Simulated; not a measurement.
C$_{3}$H$_{3}$, doublet, geometry from GFN2-xTB; CAM-B3LYP/STO-3G run with an electronic-structure code.

Starting point, a job that works:

Here is a job for the program.
Input:
```yaml
crystal:
  periodic: [false, false, false]
  atoms:
    - {symbol: C, position_ang: [0.00140388, -0.01899720, 0.10918779]}
    - {symbol: C, position_ang: [0.01684836, -0.22799011, 1.31038999]}
    - {symbol: C, position_ang: [-0.01571971, 0.21271738, -1.22260886]}
    - {symbol: H, position_ang: [0.03012627, -0.40766541, 2.34308704]}
    - {symbol: H, position_ang: [0.89984787, 0.24626573, -1.78481618]}
    - {symbol: H, position_ang: [-0.94516933, 0.36701923, -1.74008438]}
basis:
  gaussian:
    orbitals: STO-3G
hamiltonian:
  xc: cam_b3lyp
magnetization: {spin_polarized: true, initial_magnetization: 1}
```

It converges to -114.46854 Eh.

Edit:
```diff
   xc: cam_b3lyp
-magnetization: {spin_polarized: true, initial_magnetization: 1}
```

### Question
What happens when this is run?

### Answer
The magnetization block was left out for an open shell. The run ends without an error, but with the result of another method (restricted open-shell): -114.46287 Eh against -114.46854 Eh for the correct input (3.56 kcal/mol). Signs: <S^2> 0.75 in place of 0.79.

Edit:
```diff
 magnetization: {spin_polarized: true, initial_magnetization: 1}
+scf:
+  occupations: {method: fixed}
```

### Question
What does the program do after this edit?

### Answer
A plane-wave key was typed in a Gaussian-basis run. The program stops before any SCF cycle: `Error: invalid value for 'basis.gaussian': such a run doesn't read scf.occupations; remove what it names`.

Edit:
Input:
```diff
   gaussian:
-    orbitals: STO-3G
+  orbitals: STO-3G
 hamiltonian:
```

### Question
Predict the outcome of the edited job.

### Answer
The block under gaussian lost its indent. The program stops before any SCF cycle: `Error: YAML parse error: error: line 11 column 11: 'gaussian:' is empty; name the basis at 'orbitals', or remove the key`.

Edit:
```diff
   xc: cam_b3lyp
-magnetization: {spin_polarized: true, initial_magnetization: 1}
+magnetization: {spin_polarized: true, initial_magnetization: 2}
```

### Question
What does the program do after this edit?

### Answer
initial_magnetization was given the multiplicity, not the unpaired electrons. The program stops before any SCF cycle: `Error: a molecule whose nuclei and cores have a total charge of 21 cannot have a net charge of 0 together with 2 unpaired electrons`.
